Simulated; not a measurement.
Reaction (ligand exchange at the Si–O bond): `[SiH3]OC[TeH]` + `N=C(O)F` → `N=C(F)O[SiH3]` + `OC[TeH]`

Program: an electronic-structure code. Geometries: PBE0-D4/def2-TZVP. ΔE: electronic, gas phase. CBS: MP2 limit from def2 TZ/QZ plus the TZ coupled-cluster correction, frozen cores. Functionals use def2-TZVPP. B3LYP here is the variant with VWN-RPA as its local correlation; programs differ in this. Elements past krypton have def2 core potentials. For Te outer-core shells are correlated without core-valence functions, which leaves a few kJ/mol of doubt a bond. Each species was taken in one conformer, which may not be the lowest.

```tsv
level	ΔE (kJ/mol)	difference from CCSD(T)/CBS
PBE-D4	21.1	1.0
r2SCAN-D4	21.0	0.9
PBE0-D4	21.7	1.6
ωB97X-V	21.2	1.1
ωB97M-V	21.3	1.2
B2PLYP	20.0	-0.1
B3LYP	18.2	-1.9
HF/def2-TZVPP	18.9	-1.2
MP2/def2-TZVPP	22.9	2.8
SCS-MP2/def2-TZVPP	21.8	1.7
CCSD/def2-TZVPP	20.7	0.6
CCSD(T)/def2-TZVPP	20.9	0.8
HF/def2-QZVPP	18.1	-2.0
MP2/def2-QZVPP	22.2	2.1
SCS-MP2/def2-QZVPP	21.2	1.1
HF/CBS(def2)	17.9	-2.2
CCSD(T)/CBS	20.1	0
```

Largest T1 diagnostic among the species: 0.013.

The D4 term adds +3.8 kJ/mol with B3LYP and +2.2 kJ/mol with PBE0; it sums over pairs of atoms, weighted by their polarisabilities, and B3LYP, whose exchange is more repulsive, gets the larger term.

CCSD(T)/CBS has its own doubt, a few kJ/mol and more with outer-core shells, so smaller differences from it don't rank the levels.

Wall-clock times of runs on species here (6 to 10 atoms): PBE-D4/def2-TZVPP single point (4 runs), 1.2 to 6 s each; wB97X-V/def2-TZVPP single point (4 runs), 3.7 to 20 s each; MP2/def2-QZVPP single point (4 runs), 6.5 to 57 s each; CCSD(T)/def2-TZVPP single point (4 runs), 21 s to 3.2 min each. They ran on 2 to 4 threads of various Arm Neoverse and Intel Xeon processors. The hosts were shared with other jobs. The program was a development build.
